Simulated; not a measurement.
Values are calculated unless marked as measured or tabulated.
Correlation energies from several functionals, in hartree. Species: Tc+ [Kr] 4d5 5s1; Be [He] 2s2; Tl+ [Hg]. Level of theory: non-relativistic Kohn-Sham, exchange-only LDA, spin-polarised, spherical densities, point nucleus (a radial shooting solver on a logarithmic mesh with Libxc functionals). Every spin shell is full or empty, so the densities are truly spherical. Functionals are evaluated on that one density, not self-consistently.

functional      Tc+         Be      Tl+
PW92        -3.8775   -0.22266  -8.3917
PZ          -3.8693   -0.22237  -8.3989
Chachiyo    -3.8205   -0.21750  -8.3004
LYP         -2.0295  -0.094532  -4.3716
P86         -2.3969  -0.092437  -5.5508
OP (B88)    -1.9600  -0.098799  -4.2857
TPSS        -2.1110  -0.085952  -4.9388
revTPSS     -2.1378  -0.091601  -4.9805
r2SCAN      -2.1338  -0.082977  -4.9948

Run times: 3 timed runs behind this needed 0.08 to 0.31 s of wall time each, on one thread (processor not recorded).
